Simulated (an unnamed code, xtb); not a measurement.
Relative energy of two structures of CH2AlInO+

We compare I, a doublet given by its coordinates, with II, a doublet given by its coordinates. Both are gas-phase species (loosely bound parts included), relaxed with BLYP-D3(BJ)/def2-SVP.

I (Å):

```xyz
6

C    -0.9519   -0.4615   -1.1498
Al    0.2823    0.4020    1.5640
In   -1.5171   -3.1087   -0.7618
O    -0.4708   -0.3780    0.0914
H    -1.9598   -0.0468   -1.3511
H    -0.2308   -0.5096   -1.9901
```

Close contacts (Å): C1–In3 2.73, C1–O4 1.33, Al2–O4 1.83, C1–H5 1.11, C1–H6 1.11.

II (Å):

```yaml
atoms:
  - { symbol: C, position_ang: [-2.1000, 0.2129, -0.0369] }
  - { symbol: Al, position_ang: [-0.6353, -0.8272, -0.6524] }
  - { symbol: In, position_ang: [2.3479, -2.9470, -1.9050] }
  - { symbol: O, position_ang: [0.6348, -1.7294, -1.1860] }
  - { symbol: H, position_ang: [-2.8179, -0.1643, 0.7129] }
  - { symbol: H, position_ang: [-2.2925, 1.2367, -0.4039] }
```

Close contacts (Å): C1–Al2 1.90, Al2–O4 1.65, In3–O4 2.22, C1–H5 1.10, C1–H6 1.10.

Problem. Which of the two would you expect CCSD(T)/def2-SVP + ΔMP2/def2-TZVPP electronic energies to favour?

Solution. Structure II; the calculation gives E(II) − E(I) = −0.525 eV.

How the difference moves with the method:

```tsv
level	geometry	E(II) − E(I) (eV)	departure from the last row (eV)	job, with rough time for the two
BLYP-D3(BJ)/def2-SVP	BLYP-D3(BJ)/def2-SVP	−0.106	+0.419	optimisation, 2.5 min
HF/def2-SVP	BLYP-D3(BJ)/def2-SVP	−0.525	0.000	part of the CCSD(T) run
MP2/def2-SVP	BLYP-D3(BJ)/def2-SVP	−0.747	−0.222	part of the CCSD(T) run
CCSD(T)/def2-SVP	BLYP-D3(BJ)/def2-SVP	−0.429	+0.095	single point
CCSD(T)/def2-SVP + ΔMP2/def2-TZVPP	BLYP-D3(BJ)/def2-SVP	−0.525		single point, 93 s
```

None of the levels shown reverses the order. The largest departure from CCSD(T)/def2-SVP + ΔMP2/def2-TZVPP is that of BLYP-D3(BJ)/def2-SVP, 0.419 eV. Levels run at GFN2-xTB geometries aren't shown. The last row adds to CCSD(T) the change of the MP2 difference between the two basis sets, here −0.095 eV.

With harmonic frequencies from BLYP-D3(BJ)/def2-SVP (ideal gas, rigid rotor, one conformer each, 298.15 K, 1 atm): on the last row, ΔE + ΔZPE = −0.581 eV. A mode under 50 cm⁻¹ makes harmonic enthalpies and free energies unreliable, so none is given.

Open shells are spin-unrestricted. The correlated steps freeze 11 core orbitals; the filled d shell of In is correlated, in a basis made for valence electrons. Atoms past krypton carry core potentials in the def2 sets and no spin–orbit term is included. Codes used: unnamed code; the last row on 1 thread of Arm Neoverse V1 on a shared host.

Hardware: 14 timed runs behind this (inputs of 6 atoms), on one thread of Arm Neoverse V1. The machines were shared, and the unnamed code was a development build.
